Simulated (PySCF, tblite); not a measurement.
Isomers of C4H4F4O2. Computed values, GFN2-xTB/tblite, gas phase, harmonic and unscaled. This tight-binding method is rough: wavenumbers can miss measured ones by several per cent, in bad cases by 10 to 20. One conformer each.

Electronic energies: PBE0/pcSseg-1 single points on the GFN2-xTB geometries (PySCF, gas phase).

| SMILES | electronic energy, lowest = 0 (kJ/mol) |
| --- | --- |
| C=CO[C@H](F)OC(F)(F)F | 88.4 |
| F[C@@H]1C[C@@H](F)OC(F)(F)O1 | 0.0 |
| CO/C(=C/F)OC(F)(F)F | 160.1 |
| FC(F)[C@@H]1O[C@@H](F)O[C@@H]1F | 39.8 |
| F[C@@H]1OC[C@@H](C(F)(F)F)O1 | 11.5 |

**Question.** How do GFN2-xTB zero-point energies change the relative energies?

**Answer.** 
```
                         SMILES  ZPE (kJ/mol)  of it from modes above 1550 cm⁻¹  electronic (kJ/mol)  with ZPE, lowest = 0 (kJ/mol)  lowest mode (cm⁻¹)  rings
   F[C@@H]1C[C@@H](F)OC(F)(F)O1         225.9                              70.9                  0.0                            0.0                  94      1
   F[C@@H]1OC[C@@H](C(F)(F)F)O1         224.4                              71.1                 11.5                           10.1                  45      1
FC(F)[C@@H]1O[C@@H](F)O[C@@H]1F         224.7                              70.5                 39.8                           38.6                  60      1
          C=CO[C@H](F)OC(F)(F)F         216.1                              83.1                 88.4                           78.7                  20      0
            CO/C(=C/F)OC(F)(F)F         216.6                              82.9                160.1                          150.8                  24      0
```

The zero-point energies span 9.8 kJ/mol, from `C=CO[C@H](F)OC(F)(F)F` to `F[C@@H]1C[C@@H](F)OC(F)(F)O1`. The order is unchanged.

**Question.** And how do the electronic energies of GFN2-xTB itself compare?

**Answer.** `F[C@@H]1C[C@@H](F)OC(F)(F)O1` 0.0; `F[C@@H]1OC[C@@H](C(F)(F)F)O1` 39.7; `FC(F)[C@@H]1O[C@@H](F)O[C@@H]1F` 50.8; `C=CO[C@H](F)OC(F)(F)F` 125.3; `CO/C(=C/F)OC(F)(F)F` 131.2 kJ/mol, lowest = 0. Against the energies above, taken from the same isomer `F[C@@H]1C[C@@H](F)OC(F)(F)O1`, the largest difference is 36.9 kJ/mol.

**Question.** What do entropy and thermal enthalpy add at 298.15 K and 1 bar (rigid rotor, harmonic oscillator, one conformer each)?

**Answer.** 
| SMILES | point group | symmetry number | S (J/(mol K)) | H − H(0) (kJ/mol) | ZPE + H − H(0) − TS (kJ/mol) |
| --- | --- | --- | --- | --- | --- |
| F[C@@H]1C[C@@H](F)OC(F)(F)O1 | C1 | 1 | 378.8 | 24.39 | 137.3 |
| F[C@@H]1OC[C@@H](C(F)(F)F)O1 | C1 | 1 | 397.0 | 25.56 | 131.6 |
| FC(F)[C@@H]1O[C@@H](F)O[C@@H]1F | C1 | 1 | 396.0 | 25.56 | 132.2 |

Not tabulated: `C=CO[C@H](F)OC(F)(F)F` (lowest mode only 20 cm⁻¹); `CO/C(=C/F)OC(F)(F)F` (lowest mode only 24 cm⁻¹).

Wall time of the runs with 14 atoms in the input: PBE0/pcSseg-1 NMR shielding in PySCF (5 runs), 49 to 60 s each. They ran on one thread of Arm Neoverse N1. Each time covers all that its run computed. The hosts were shared with other jobs, which can slow a run.
